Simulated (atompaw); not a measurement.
**antimony (Sb): PAW (atompaw) pseudisation with PBE, scalar-relativistic reference atom.**

The input file (atompaw 4.2.0.5):

```
Sb 51
GGA-PBE scalarrelativistic loggrid 1500 logderivrange -4 5 226
5 5 4 0 0 0
5 1 3
0 0 0
c
c
c
c
v
c
c
c
v
c
v
2
2.35 2.05 2.15 2.20
y
1.4
n
y
1.1
n
y
-2.05
n
custom polynom2 7 10 vanderbiltortho sinc
bessel
2.35
1.95
2.35
2.35
1.05
1.05
PWSCFOUT
UPFDX 0.0125d0 UPFXMIN -7.d0 UPFZMESH 51.d0
END
```

Command:

```bash
atompaw < Sb.input > Sb.log
```

Output (summary file):

```
Completed calculations for Sb (AE)

 Exchange-correlation type: GGA, Perdew-Burke-Ernzerhof

 Radial integration grid is logarithmic
 r0 =   1.7079462E-04 h =   8.7105254E-03   n =      1500 rmax =   8.0000000E+01

 Scalar relativistic calculation

 AEatom converged in  32 iterations
   nz     =  51.00
   delta  =       5.685002944568E-17

 All Electron Orbital energies:
  n  l      occupancy      energy
  1  0      2.0000000E+00 -2.2274354E+03
  2  0      2.0000000E+00 -3.3894963E+02
  3  0      2.0000000E+00 -6.6452300E+01
  4  0      2.0000000E+00 -1.0939119E+01
  5  0      2.0000000E+00 -9.4305315E-01
  2  1      6.0000000E+00 -3.0428394E+02
  3  1      6.0000000E+00 -5.5153219E+01
  4  1      6.0000000E+00 -7.4812156E+00
  5  1      3.0000000E+00 -3.5485471E-01
  3  2      1.0000000E+01 -3.7915629E+01
  4  2      1.0000000E+01 -2.4627677E+00

 Total energy
   Total                    :   -12962.90175608615209

 ---
 Completed calculations for Sb (SC)

 Exchange-correlation type: GGA, Perdew-Burke-Ernzerhof

 Radial integration grid is logarithmic
 r0 =   1.7079462E-04 h =   8.7105254E-03   n =      1500 rmax =   8.0000000E+01

 Scalar relativistic calculation

 SCatom converged in   3 iterations
   nz     =  51.00
   delta  =       4.505408665591E-17

 Valence Electron Orbital energies:
  n  l      occupancy      energy
   5  0      2.0000000E+00 -9.4305315E-01
   5  1      3.0000000E+00 -3.5485471E-01
   4  2      1.0000000E+01 -2.4627677E+00

 Total energy
   Total                    :   -12962.90175608793106
   Valence                  :     -475.53489192074744

 PAW parameters:
       lmax =            2
         rc =    2.3700343467884282
        irc =         1096
   rc_shape =    2.0616884106424078
    rc_vloc =    2.1534719959318154
    rc_core =    2.2104918411463004
   Vloc: truncated form - Vps(r)=A.sin(qr)/r for r<rc
   Projector type: improved polynomial pseudization + Vanderbilt ortho.
   Sinc^2 compensation charge shape zeroed at   2.0617E+00

 Number of basis functions     6
 No.   n  nodes  l      Energy         Cp coeff         Occ
  1    5    4    0   -0.9430532E+00 -0.1206885E+03  0.2000000E+01
  2  999    5    0    0.1400000E+01 -0.3593778E+01  0.0000000E+00
  3    5    3    1   -0.3548547E+00  0.1674873E+03  0.3000000E+01
  4  999    4    1    0.1100000E+01  0.9620602E+01  0.0000000E+00
  5    4    1    2   -0.2462768E+01 -0.4872069E+02  0.1000000E+02
  6  999    2    2   -0.2050000E+01 -0.1533421E+02  0.0000000E+00

 Eigenvalues of overlap operator (in the basis of projectors):
    1        3.53417879E-02
    2        2.44234622E-01
    3        4.58660912E-01
    4        1.46818979E+02
    5        1.52419179E+04
    6        1.90104011E+05

 Orbital leakage outside PAW augmentation regions
   orb  is_core?  %out_of_sphere
   1 0    T           0.00
   2 0    T           0.00
   3 0    T          -0.00
   4 0    T           0.01
   5 0    F          37.57
   2 1    T          -0.00
   3 1    T           0.00
   4 1    T           0.04
   5 1    F          64.53
   3 2    T           0.00
   4 2    F           0.98

 Summary of PAW energies
   Total valence energy     :   -475.53492528395998
   Smooth energy            :     90.42540638399397
   One center               :   -565.96033166795394
   Smooth kinetic           :     66.48066644911012
   Vloc energy              :     21.86197900518160
   Smooth exch-corr         :    -12.54030600756837
   One-center xc            :   -327.66267290776841
```

The run took about 3.9 s on one core of a shared server CPU.
